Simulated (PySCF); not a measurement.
CN, charge +1, singlet, geometry from GFN2-xTB (a state made from the parent by changing its charge).

PySCF was given this input:
```python
from pyscf import gto, scf, dft, tdscf

mol = gto.M(
    atom='''
C    -0.00000000   -0.00000000   -0.59337256
N     0.00000000    0.00000000    0.50860505
''',
    basis='aug-cc-pvdz',
    charge=1,
    verbose=4,
)

mf = dft.RKS(mol)
mf.xc = 'lc_wpbe'
mf.kernel()
td = mf.TDA()
td.nstates = 5
td.kernel()
td.analyze()
```

### Question
Estimate the total energy that LC-WPBE/aug-cc-pVDZ, TDA returns for this input.

### Answer
-92.0602 Eh
